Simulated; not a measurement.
Q: Valence configurations of Np (all share [Rn]). Calculated with a radial shooting solver on a logarithmic mesh with Libxc functionals: Dirac Kohn-Sham, PBE, spin-unpolarised, spherical densities, finite nucleus; open shells fill j = l - 1/2 first; Fermi nuclear charge, rms radius 5.7436 fm. Order these by energy: 5f4.5 6d1 7s1.5; 5f5 6d1 7s1; 5f4.5 6d0.5 7s2; 5f3 6d2 7s2; 5f4 6d1 7s2; 5f3.5 6d1.5 7s2; 5f4.5 6d1 7s1 7p0.5; 5f5 7s2.

A: From the lowest, in eV above it: 5f5 7s2 0.000; 5f4.5 6d0.5 7s2 0.145; 5f4 6d1 7s2 0.794; 5f4.5 6d1 7s1.5 1.146; 5f3.5 6d1.5 7s2 1.993; 5f5 6d1 7s1 2.189; 5f4.5 6d1 7s1 7p0.5 2.398; 5f3 6d2 7s2 3.780. NIST lists [Rn] 5f4 6d1 7s2 as the ground configuration; this level of theory puts 5f5 7s2 lower, by 0.794 eV. The energies are those of spherical spin-averaged densities, not of single terms. No valid solution was reached for [Rn] 5f6 7s1; [Rn] 5f6 6d1.

Cost: 10 timed runs behind this (2 unconverged or failed) lasted 0.19 to 1.8 s of wall time each (median 0.2 s), on one thread (processor not recorded).
